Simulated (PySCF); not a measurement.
Mean harmonic wavenumber (cm⁻¹) of eight silicon and germanium compounds: PBE-D3(BJ) beside B3LYP-D3(BJ), computed with PySCF for isolated molecules in the bases named; differences from unrounded values. The eight are the first of their class met in an unordered collection, after screening for sound electronic states; none was chosen by its value. Each level has its own optimised geometry.

```csv
molecule,basis,B3LYP-D3(BJ),PBE-D3(BJ),difference
"dihydroxy(methoxymethyl)silane (C2H8O3Si), SMILES COC[SiH](O)O",def2-SVP,1311,[?],[?]
"C4H7ClSi, SMILES C#C[Si](C)(C)Cl",def2-SVP,1260,[?],[?]
"C2H9FOSi2, SMILES [Si@@H](F)([SiH2]C)OC",def2-SVP,1218,1183,-34
"CH7NOSi, SMILES C[Si@H](N)O",def2-SVP,1385,1352,-34
"C₃H₅ClOSi, SMILES Cl[Si@@H]1CC=CO1",def2-SVP,1225,[?],[?]
"Si(Cl)2(F)(SH) (Cl2FHSSi), SMILES Cl[Si](F)(Cl)S",def2-SVP,602,587,-16
"C₂H₉NSi, SMILES C[SiH](C)N",def2-SVP,1426,1393,-34
"Cl3GeHS, SMILES [SH][Ge]([Cl])([Cl])[Cl]",def2-SVP,495,482,-13
```

### Question
What belongs in the gaps? (The exact figures need the calculation; the answer reports its results.)

### Answer

- C4H7ClSi, SMILES C#C[Si](C)(C)Cl, PBE-D3(BJ): 1228
- C4H7ClSi, SMILES C#C[Si](C)(C)Cl, difference: -33
- C₃H₅ClOSi, SMILES Cl[Si@@H]1CC=CO1, PBE-D3(BJ): 1189
- C₃H₅ClOSi, SMILES Cl[Si@@H]1CC=CO1, difference: -36
- dihydroxy(methoxymethyl)silane (C2H8O3Si), SMILES COC[SiH](O)O, PBE-D3(BJ): 1274
- dihydroxy(methoxymethyl)silane (C2H8O3Si), SMILES COC[SiH](O)O, difference: -37

PBE-D3(BJ) lies below B3LYP-D3(BJ) in 8 and above it in 0 of the eight; the mean signed difference is -30 and the largest -37 cm⁻¹.
